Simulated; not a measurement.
The numbers below are computed, except where a source is named.
All-electron atom: the calcium ion Ca6+ in [Ne] 3s2 3p1 4f1 (not the ground configuration). Code: a radial shooting solver on a logarithmic mesh with Libxc functionals. Model: scalar-relativistic Kohn-Sham, PBE, spin-polarised, spherical densities, finite nucleus; open shells are filled with parallel spins first; Fermi nuclear charge, rms radius 3.4776 fm.

Unscreened Slater integrals over Kohn-Sham orbitals (cm^-1). They are taken over the spin-up orbitals.

\begin{tabular}{lr}
integral & value \\ \hline
F0(4f,4f) & 84347 \\
F2(4f,4f) & 45919 \\
F4(4f,4f) & 30312 \\
F6(4f,4f) & 22299 \\
F0(4f,3p) & 104060 \\
F2(4f,3p) & 35022 \\
G2(4f,3p) & 22176 \\
G4(4f,3p) & 14699 \\
F0(4f,3s) & 104440 \\
G3(4f,3s) & 16291 \\
F0(4f,2p) & 106740 \\
F2(4f,2p) & 5235.1 \\
G2(4f,2p) & 440.42 \\
G4(4f,2p) & 282.94 \\
F0(3p,3p) & 186480 \\
F2(3p,3p) & 95292 \\
F0(3p,3s) & 189040 \\
G1(3p,3s) & 126560 \\
F0(3p,2p) & 249910 \\
F2(3p,2p) & 53459 \\
G0(3p,2p) & 21891 \\
G2(3p,2p) & 22779 \\
F0(3s,3s) & 191880 \\
F0(3s,2p) & 252650 \\
G1(3s,2p) & 22739 \\
F0(2p,2p) & 618440 \\
F2(2p,2p) & 289460 \\
\end{tabular}

Derived for the open shells (J is the average intra-shell exchange parameter used in DFT+U). 3p: J = F2/5 = 19060 cm^-1. 4f: F4/F2 = 0.660, F6/F2 = 0.486, J = (286 F2 + 195 F4 + 250 F6)/6435 = 3826 cm^-1.

The calculation behind this needed 0.12 s of wall time on one thread of Arm Neoverse V1. The host was shared, so the time is rough.
